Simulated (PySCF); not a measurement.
These compounds are isomers of formula C4H9ClO3Si.

A. `CO[Si]1(Cl)COCOC1`
B. SMILES O(CC)[Si](O)(O)/C=C\Cl
C. `InChI=1S/C4H9ClO3Si/c1-7-3-2(5)4(3)8-9-6/h2-4,6H,9H2,1H3/t2-,3-,4-/m1/s1`

Spectrum 1. 1H NMR (500 MHz, computed): δ 6.82 (d, 1H), 5.96 (d, 1H), 3.96 (q, 2H), 2.35 (br s, 2H), 1.33 (t, 3H). 13C{1H} NMR (computed): δ 147.5 (CH), 135.6 (CH), 60.9 (CH2), 20.4 (CH3).

Spectrum 2. 1H NMR (500 MHz, computed): δ 4.75 (m, 1H), 4.69 (m, 1H), 3.69 (m, 1H), 3.55 (s, 3H), 3.13 (m, 1H), 3.05 (m, 1H), 2.81 (br s, 1H). 13C{1H} NMR (computed): δ 71.3 (CH), 59.8 (CH3), 59.1 (CH), 44.0 (CH).

Spectrum 3. 1H NMR (500 MHz, computed): δ 5.11 (m, 1H), 4.44 (m, 1H), 4.20 (m, 2H), 3.95 (s, 3H), 3.63 (m, 2H). 13C{1H} NMR (computed): δ 99.8 (CH2), 68.2 (CH2), 52.6 (CH3).

PySCF 2.14 calculation with structure optimised with GFN2-xTB and shieldings: GIAO PBE0/pcSseg-1; one averaged value for each set of equivalent atoms, relativity neglected, one conformer, gas phase.

Chemical shifts δ = σref − σ; 1H (σ = 31.72 ppm), 13C (σ = 186.93 ppm) against TMS, all at this level. Where no couplings were computed, multiplicities follow the n + 1 count of equivalent neighbours, and m marks all less simple cases (inequivalent or close neighbours, rings, F or P nearby). Shifts are as computed. Against solution values, carbons near 30 ppm lie about +3 ppm off and those near 130 ppm about +5 ppm; carbons on Cl a further +6 ppm. Of 1211 compounds with measured shifts, 218 miss one by over three times the rms of a fit or turn the order of signals round; such compounds aren't used in these exercises. Carbons bonded to Cl come out too deshielded. OH and NH positions are gas-phase values without hydrogen bonding to other molecules.

Which spectrum belongs to which compound?

## Answers

1–B, 2–C, 3–A.

- Spectrum 1 (B): 4 13C signals; δC 147.5 is an alkene CH; δC 135.6 is an alkene CH.
- Spectrum 2 (C): 4 13C signals; δC 71.3 is a three-membered-ring carbon; δC 59.8 is a methyl carbon bonded to O.
- Spectrum 3 (A): 3 13C signals; δC 99.8 is an sp3 carbon bearing two oxygens; δC 68.2 is an sp3 CH2 bonded to O and Si.

Timing: 3 timed runs behind this (PBE0/pcSseg-1 NMR shielding; inputs of 18 atoms) took 38 to 66 s of wall time each, on one thread of various Arm Neoverse and Intel Xeon processors. The hosts were shared with other jobs, which can slow a run.
